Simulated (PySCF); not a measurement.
Dipole moment of molecules with a metal or metalloid centre, at PBE and at B3LYP.

Values in D, from PySCF. Where two bases are given, the first is that of PBE. B3LYP is a level with its own limits.

```csv
system,basis,PBE,B3LYP,PBE − B3LYP
Sn(OMe)(SMe)3 singlet,def2-SVP,0.45,0.47,-0.02
In(H)2(F)(NH3) singlet,def2-TZVP,4.48,4.55,-0.07
Ga(H)2(SH) singlet,def2-TZVP,1.08,1.16,-0.07
Ga(H)(OH)2(SH2) singlet,def2-TZVP,1.80,1.83,-0.04
Al(OMe)2(SH) singlet,def2-TZVP,1.12,1.18,-0.06
Si(Vi)(OH)(OEt)(NH2) singlet,def2-SVP,0.55,0.53,0.02
CB(C)CC[Si](F)(F)F singlet,def2-SVP,2.91,3.08,-0.17
Al(H)2(Br) singlet,def2-TZVP,1.11,1.23,-0.12
Al(H)2(Me)(OH2) singlet,def2-TZVP,4.31,4.38,-0.07
B(CCH)(Cl)(Me) singlet,def2-TZVP,1.55,1.62,-0.07
OB(O)CC[SiH3] singlet,def2-TZVP,1.64,1.87,-0.23
In(F)(Br)(Me) singlet,def2-TZVP,3.90,4.04,-0.15
Al(All)(Me)(NMe2) singlet,def2-SVP,1.36,1.25,0.11
Sn(OMe)(OSiH3)3 singlet,def2-SVP,0.62,0.68,-0.07
Cd(H)(SiH3) singlet,def2-TZVP,0.28,0.27,0.00
Si(Cl)2(Br)(NH2) singlet,def2-TZVP,2.44,2.45,-0.01
CB(C)O[SiH2][O][GeH3] singlet,def2-SVP,1.27,1.37,-0.10
Si(H)2(Me)(NMe2) singlet,def2-TZVP,0.77,0.74,0.03
Al2(mu-H)2(OMe)4 singlet,def2-SVP,0.00,0.00,0.00
Cd(H)(SeH) singlet,def2-TZVP,1.24,1.31,-0.07
Al(OMe)(OEt)2 singlet,def2-SVP,0.14,0.15,-0.01
[CH3][Ge]([CH3])([CH3])[CH2][SiH2]Cl singlet,def2-SVP,1.59,1.58,0.01
Ge(All)(F)3 singlet,def2-TZVP,3.59,3.77,-0.18
Sn(H)(I) singlet,def2-TZVP,2.38,2.64,-0.27
```

What do these rows say about the size and sign of the difference from B3LYP?

The mean difference from B3LYP is -0.07 D (median -0.07) and the mean absolute one 0.08 D (median 0.07); PBE lies above in 5 and below in 19 of 24 cases. It is closest for Al2(mu-H)2(OMe)4 singlet (0.00), Cd(H)(SiH3) singlet (0.00), Al(OMe)(OEt)2 singlet (-0.01) and furthest off for Sn(H)(I) singlet (-0.27), OB(O)CC[SiH3] singlet (-0.23), Ge(All)(F)3 singlet (-0.18).
